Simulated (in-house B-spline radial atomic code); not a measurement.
Ionisation energies along the 56-electron series, configuration 1s2 2s2 2p6 3s2 3p6 3d10 4s2 4p6 4d10 4f5/2(6) 4f7/2(4), as differences of self-consistent energies. Dirac energy differences include first-order Breit, QED and recoil terms. NIST's values go from ground level to ground level; the uncertainty of those that are theory runs from under 0.1 % in few-electron ions to several per cent in heavy many-electron ones. Computed with a B-spline radial code for spherical atoms: Dirac-Hartree-Fock, jj configuration that fills j = l - 1/2 first, finite nuclei.

A number in brackets counts the electrons of a j subshell.

```json
{"ion": "Bi27+", "configuration after": "[Kr] 4d10 4f5/2(6) 4f7/2(3)", "ionisation energy (eV)": "933.4", "IE/(q+1)² (eV)": "1.1906", "-ε less Coulomb ΔSCF (eV)": "3.4421", "Breit and QED recoil part (eV)": "0.12883", "tabulated value (eV)": "930", "tabulated kind": "tabulated theory", "computed minus tabulated (eV)": "3.4"}
{"ion": "Po28+", "configuration after": "[Kr] 4d10 4f5/2(6) 4f7/2(3)", "ionisation energy (eV)": "994.9", "IE/(q+1)² (eV)": "1.183", "-ε less Coulomb ΔSCF (eV)": "3.4498", "Breit and QED recoil part (eV)": "0.12011", "tabulated value (eV)": "990", "tabulated kind": "tabulated theory", "computed minus tabulated (eV)": "4.9"}
{"ion": "At29+", "configuration after": "[Kr] 4d10 4f5/2(6) 4f7/2(3)", "ionisation energy (eV)": "?", "IE/(q+1)² (eV)": "?", "-ε less Coulomb ΔSCF (eV)": "?", "Breit and QED recoil part (eV)": "?", "tabulated value (eV)": "?", "tabulated kind": "tabulated theory", "computed minus tabulated (eV)": "?"}
{"ion": "Rn30+", "configuration after": "[Kr] 4d10 4f5/2(6) 4f7/2(3)", "ionisation energy (eV)": "1123.1", "IE/(q+1)² (eV)": "1.1686", "-ε less Coulomb ΔSCF (eV)": "3.4642", "Breit and QED recoil part (eV)": "0.098459", "tabulated value (eV)": "1110", "tabulated kind": "tabulated theory", "computed minus tabulated (eV)": "13.1"}
{"ion": "Fr31+", "configuration after": "[Kr] 4d10 4f5/2(6) 4f7/2(3)", "ionisation energy (eV)": "1189.7", "IE/(q+1)² (eV)": "1.1618", "-ε less Coulomb ΔSCF (eV)": "3.4708", "Breit and QED recoil part (eV)": "0.085459", "tabulated value (eV)": "1180", "tabulated kind": "tabulated theory", "computed minus tabulated (eV)": "9.7"}
{"ion": "Ra32+", "configuration after": "[Kr] 4d10 4f5/2(6) 4f7/2(3)", "ionisation energy (eV)": "1258.1", "IE/(q+1)² (eV)": "1.1553", "-ε less Coulomb ΔSCF (eV)": "3.477", "Breit and QED recoil part (eV)": "0.070958", "tabulated value (eV)": "1250", "tabulated kind": "tabulated theory", "computed minus tabulated (eV)": "8.1"}
{"ion": "Ac33+", "configuration after": "[Kr] 4d10 4f5/2(6) 4f7/2(3)", "ionisation energy (eV)": "1328.2", "IE/(q+1)² (eV)": "1.149", "-ε less Coulomb ΔSCF (eV)": "3.4829", "Breit and QED recoil part (eV)": "0.054935", "tabulated value (eV)": "1310", "tabulated kind": "tabulated theory", "computed minus tabulated (eV)": "18.2"}
{"ion": "Th34+", "configuration after": "[Kr] 4d10 4f5/2(6) 4f7/2(3)", "ionisation energy (eV)": "?", "IE/(q+1)² (eV)": "?", "-ε less Coulomb ΔSCF (eV)": "?", "Breit and QED recoil part (eV)": "?", "tabulated value (eV)": "?", "tabulated kind": "tabulated theory", "computed minus tabulated (eV)": "?"}
{"ion": "Pa35+", "configuration after": "[Kr] 4d10 4f5/2(6) 4f7/2(3)", "ionisation energy (eV)": "1473.6", "IE/(q+1)² (eV)": "1.137", "-ε less Coulomb ΔSCF (eV)": "3.4936", "Breit and QED recoil part (eV)": "0.018115", "tabulated value (eV)": "1450", "tabulated kind": "tabulated theory", "computed minus tabulated (eV)": "23.6"}
```

(1) Fill in the row of At29+.

(2) Fill in the row of Th34+.

Results:

(1) ionisation energy (eV): 1058.1; IE/(q+1)² (eV): 1.1757; -ε less Coulomb ΔSCF (eV): 3.4572; Breit and QED recoil part (eV): 0.11001; tabulated value (eV): 1050; computed minus tabulated (eV): 8.1.

(2) ionisation energy (eV): 1400.0; IE/(q+1)² (eV): 1.1429; -ε less Coulomb ΔSCF (eV): 3.4884; Breit and QED recoil part (eV): 0.037307; tabulated value (eV): 1380; computed minus tabulated (eV): 20.0.

Time and hardware: 18 timed runs behind this needed 0.57 to 1.1 s of wall time each (median 0.9 s), on one thread (processor not recorded).
